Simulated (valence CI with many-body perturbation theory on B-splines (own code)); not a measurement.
Es18+ in brief

Level of theory: relativistic CI+MBPT: three valence electrons over a frozen Dirac-Fock core [Xe] 4f14 5d10, radial functions for each j: 8 s, 8 p, 9 d, 9 f, 6 g, 3 h, 2 i, with the one-electron correlation potential Σ1 (screened to all orders), the two-electron term Σ2, the three-electron term Σ3, Breit, model QED; selected single and double excitations, second order for the rest (own B-spline code, finite nucleus).

No measured levels were compared; by estimate terms of the open shell hold to a few per cent of their energy, and close levels can change places; configurations with another count of f electrons can be misplaced by thousands of cm⁻¹. Core correlation moves these levels by up to 15000 cm⁻¹, and in measured spectra 5 to 20 % of such shifts remained as error; rates that hang on mixing are uncertain with them.

Levels are named by their leading jj configuration (3d3/2^4 stands for four electrons in 3d with j = 3/2), which in mixed levels can hold well under half, so a name can repeat and another be missing.

Rates and lifetimes use the calculated energies. Strong lines usually hold to 10 to 20 %, long lifetimes can be off by a factor of two.

(1) What is the ground level?

(2) Where does the other parity begin?

(3) How well does LS coupling describe the low levels?

(4) Among levels below 458660 cm⁻¹, which E1 lines absorb most strongly from the ground level?

(5) What is the ionisation energy?

## Answers

(1) (5f5/2 6s^2) J=5/2, composition 99 % 5f6s² ²F°, g = 0.855.

(2) At (5f5/2^2 6s) J=7/2, 178300 cm⁻¹.

(3) Among the lowest 20 levels the leading LS term, summed over configurations, holds 71 % on average. For single configurations the figures are 70 % in LS and 88 % in jj coupling. Terms mix most in the J = 9/2 level at 205250 cm⁻¹, where the leading one holds 33 %.

(4) to (5f5/2 6s 6p1/2) J=7/2 at 41.51 nm, f = 0.0797; to (5f5/2 6s 6p1/2) J=5/2 at 40.68 nm, f = 0.0480; to (5f5/2 6s 6p1/2) J=3/2 at 40.44 nm, f = 0.0405.

(5) 357.67 eV; NIST lists 367 ± 19 eV (theoretical).

The run behind this took 3.5 min of wall time on one thread of Arm Neoverse V1. The host was shared, so the time is rough.
